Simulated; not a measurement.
Values are calculated unless marked as measured or tabulated.
Species: Fl. Configuration: [Rn] 5f14 6d10 7s2 7p1 6f1 (a chosen configuration; the ground configuration is not known). Level of theory: Dirac Kohn-Sham, PBE, spin-unpolarised, spherical densities, finite nucleus; open shells are shared between the two j in proportion to 2j + 1; Fermi nuclear charge, rms radius 6.1 fm (estimated from 0.836 A^(1/3) + 0.57 fm) (a radial shooting solver on a logarithmic mesh with Libxc functionals).

Radial electron density D(r) = 4 pi r^2 rho(r):

```
   r/bohr * D(r) (the largest magnitude, 233, reaches the edge; | marks zero)
0.0005292 |         *
0.0006361 |            *
0.0007707 |              *
0.0009264 |                 *
 0.001114 |                     *
 0.001338 |                         *
 0.001609 |                             *
 0.001934 |                                 *
 0.002343 |                                      *
 0.002817 |                                          *
 0.003386 |                                             *
  0.00407 |                                                *
 0.004892 |                                                 *
  0.00588 |                                                 *
 0.007124 |                                               *
 0.008564 |                                             *
  0.01029 |                                          *
  0.01237 |                                        *
  0.01487 |                                         *
  0.01788 |                                            *
  0.02166 |                                                 *
  0.02604 |                                                     *
   0.0313 |                                                      *
  0.03762 |                                                   *
  0.04522 |                                              *
  0.05479 |                                             *
  0.06586 |                                                 *
  0.07917 |                                                      *
  0.09516 |                                                      *
   0.1144 |                                              *
   0.1375 |                                       *
   0.1666 |                                       *
   0.2002 |                                           *
   0.2407 |                                       *
   0.2893 |                            *
   0.3478 |                   *
    0.418 |                 *
   0.5065 |                 *
   0.6088 |              *
   0.7318 |          *
   0.8797 |       *
    1.057 |     *
    1.281 |   *
     1.54 |  *
    1.851 | *
    2.225 |*
    2.675 *
    3.215 *
    3.895 *
    4.682 *
    5.628 *
    6.765 *
    8.132 *
    9.775 *
    11.84 *
    14.24 *
    17.11 *
    20.57 *
    24.72 *
    29.72 *
    36.01 *
```

D(r) has 6 maxima, at r = 0.00530, 0.0298, 0.0864, 0.205, 0.471, 16.3 bohr, and minima at 0.0131, 0.0522, 0.149, 0.398, 7.57 bohr, inside which lie 2.29, 10.47, 30.23, 63.50, 113.02 electrons.

The calculation behind this took 0.32 s (wall time) on one thread (processor not recorded).
